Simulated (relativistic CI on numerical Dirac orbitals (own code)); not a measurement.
Md20+: sensitivity of the levels to the model

Base calculation: Dirac-Coulomb-Breit CI, separate exchange-only KLI orbitals for each configuration, model QED, unscaled Slater integrals.

Configuration list (outside the closed core [Xe] 4f14): 5d¹⁰5f6s², 5d¹⁰5f²6s, 5d¹⁰5f6s6p, 5d¹⁰6s²6p, 5d¹⁰6s6p², 5d¹⁰5f6s6d, 5d¹⁰6s²5g, 5d⁹5f²6s², 5d¹⁰6s²6d, 5d¹⁰5f²6d, 5d¹⁰5f6s6f, 5d¹⁰5f³, 5d⁹5f⁴, 5d¹⁰6s6p6d, 5d¹⁰6p²6d, 5d¹⁰6p6d². Double excitations out of closed p, d and f shells are left out; levels of such configurations are missing from the list, as are those of other unlisted configurations, and high levels can miss mixing partners.

Variants: (1) Breit term removed. Shifts of the energy above 5d¹⁰5f6s² ²F°5/2, in cm⁻¹, for the lowest level and the first level of each name with at least 55 % of one term (blank where a level changes its place among those of its configuration and J or its character, or is not in the variant):

```
           Level      Base     Δ(1)
5d¹⁰5f6s² ²F°5/2       0.0      0.0
5d¹⁰5f6s² ²F°7/2   28111.1   +969.2
5d¹⁰6s²6p ²P°1/2  116806.7  -5633.5
 5d¹⁰5f²6s ⁴H7/2  120185.2  +3302.0
 5d¹⁰5f²6s ⁴H9/2  127386.9  +3418.6
 5d¹⁰5f²6s ⁴F3/2  132422.8  +3280.1
 5d¹⁰5f²6s ⁴F5/2  138066.1  +3362.4
5d¹⁰5f²6s ⁴H11/2  148040.9  +4334.7
 5d¹⁰5f²6s ⁴F7/2  153136.4  +4169.1
 5d¹⁰5f²6s ²H9/2  161124.2  +4210.3
 5d¹⁰5f²6s ²G7/2  164017.2  +4203.6
5d¹⁰5f²6s ⁴H13/2  164724.4  +4876.1
 5d¹⁰5f²6s ⁴P1/2  169291.3  +3387.6
 5d¹⁰5f²6s ⁴P3/2  178306.1  +4065.7
5d¹⁰5f²6s ²H11/2  179433.9  +4516.0
5d¹⁰5f²6s ²I13/2  193811.4  +4823.9
 5d¹⁰5f²6s ²F7/2  195902.7  +5057.1
5d¹⁰5f²6s ²I11/2  198325.0  +5030.0
 5d¹⁰5f²6s ²P1/2  198944.9  +3916.4
 5d¹⁰5f²6s ²P3/2  218298.9  +4811.5
5d¹⁰5f6s6p ⁴G5/2  232817.5  -2185.9
 5d¹⁰5f²6s ²S1/2  251269.1  +4663.7
```

At this charge transitions that keep the count of f electrons are usually good to a few per cent. Terms inside the open d or f shell come out 10 to 20 % too wide with unscaled integrals. Levels that differ in their count of f electrons can be misplaced by several ten thousand cm⁻¹, since the correlation energy of f electrons is missing or only estimated; rates across such gaps can be off by orders of magnitude.

Ionisation energy from one configuration of each of the two ions, the ground ones as tabulated or assumed: base 423.917 eV. The NIST ASD value (theoretical) is 438 ± 22 eV.

LS names give the leading component of a level, which can be under half, so a name can repeat, a term be missing and a line seem to break the LS rules.

Timing: of two timed runs behind this, the shorter took 2.9 s of wall time and the longer 3.3 s, on one thread of Arm Neoverse N1. The hosts were shared with other jobs.
